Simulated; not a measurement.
Values are calculated unless marked as measured or tabulated.
Pb8+, configuration [Xe] 4f14 5d6 (the NIST ground configuration). Level of theory: Dirac Kohn-Sham, PBE, spin-unpolarised, spherical densities, point nucleus; open shells fill j = l - 1/2 first (a radial shooting solver on a logarithmic mesh with Libxc functionals).

Normalised radial functions P(r) = r R(r) (large component), r in bohr:

```
   r/bohr * 4f7/2, o 5d3/2 (the largest magnitude, 1.5, reaches the edge; | marks zero, & curves that meet)
 0.001217                             &
 0.001611                             &
 0.002131                             &
 0.002797                             &
 0.003701                             &
 0.004858                             &
 0.006428                             &
 0.008437                             &
  0.01116                             &
  0.01477                             &
  0.01939                             *o
  0.02565                             *o
  0.03367                             * o
  0.04455                             |* o
  0.05848                             |*   o
  0.07737                             |  *  o
   0.1024                             |     *o
   0.1344                             |    o    *
   0.1778                             o               *
   0.2334                       o     |                      *
   0.3088                   o         |                          *
   0.4053                     o       |                          *
   0.5363                             | o                   *
   0.7096                             |            o*
   0.9314                             |      *           o
    1.232                             |  *              o
    1.617                             |*         o
     2.14                             *   o
    2.809                             *o
    3.717                             &
```

4f7/2: eigenvalue -251.41 eV, 0 radial nodes, <r> = 0.455 bohr, 90 % of the charge inside 0.721 bohr. 5d3/2: eigenvalue -133.43 eV, 2 radial nodes at r = 0.180, 0.513 bohr, <r> = 1.13 bohr, 90 % of the charge inside 1.64 bohr.

Cost: the run behind this needed 0.13 s on one thread (processor not recorded).
